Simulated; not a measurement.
# Relaxing a trial structure of C3H10AlNO

The starting geometry of this gas-phase singlet was optimised with GFN2-xTB; its bonds are those of `CC[O][AlH][NH]C`.

```tsv
atom	x (Å)	y (Å)	z (Å)
C	-0.3296	1.4892	-3.3498
C	-1.1861	0.6935	-2.3731
C	2.0043	-3.0166	0.5956
Al	0.3606	-1.7512	-1.4391
N	1.2308	-1.8796	0.1192
O	-0.5110	-0.4403	-1.9166
H	-0.8692	2.3689	-3.6907
H	-0.0749	0.8696	-4.2063
H	0.5919	1.8011	-2.8630
H	-2.1138	0.3775	-2.8658
H	-1.4494	1.3225	-1.5139
H	0.3842	-2.9097	-2.4162
H	1.2227	-1.1358	0.8116
H	1.5891	-3.4306	1.5201
H	1.9809	-3.7951	-0.1668
H	3.0500	-2.7473	0.7784
```

Question: Predict what it relaxes into with PBE0-D3(BJ)/def2-SVP.

Answer: It keeps its bonds, and is `CC[O][AlH][NH]C`.

The energy falls by 0.16 eV over 37 steps:

```json
{"step": "1", "E − E(last) (eV)": "0.159"}
{"step": "5", "E − E(last) (eV)": "0.046"}
{"step": "9", "E − E(last) (eV)": "0.038"}
{"step": "13", "E − E(last) (eV)": "0.011"}
{"step": "17", "E − E(last) (eV)": "0.005"}
{"step": "21", "E − E(last) (eV)": "0.004"}
{"step": "25", "E − E(last) (eV)": "0.002"}
{"step": "29", "E − E(last) (eV)": "0.001"}
{"step": "33", "E − E(last) (eV)": "0.000"}
{"step": "37", "E − E(last) (eV)": "0.000"}
```

Final geometry (Å):

```tsv
atom	x (Å)	y (Å)	z (Å)
C	-0.2858	1.5341	-3.2926
C	-1.1429	0.6419	-2.4165
C	1.9757	-3.0890	0.5210
Al	0.2607	-1.6127	-1.2816
N	1.3198	-1.8703	0.1137
O	-0.3746	-0.0471	-1.4824
H	-0.9044	2.1076	-4.0005
H	0.4339	0.9350	-3.8731
H	0.2850	2.2440	-2.6749
H	-1.7229	-0.0535	-3.0569
H	-1.8874	1.2605	-1.8809
H	-0.0686	-2.8019	-2.2725
H	1.5158	-1.0949	0.7395
H	1.6613	-3.4337	1.5241
H	1.7367	-3.9040	-0.1813
H	3.0783	-2.9999	0.5384
```

No frequencies were run, so the end isn't proven a minimum. Run with an electronic-structure code, 81 s on 4 threads of Arm Neoverse V1 (shared host).
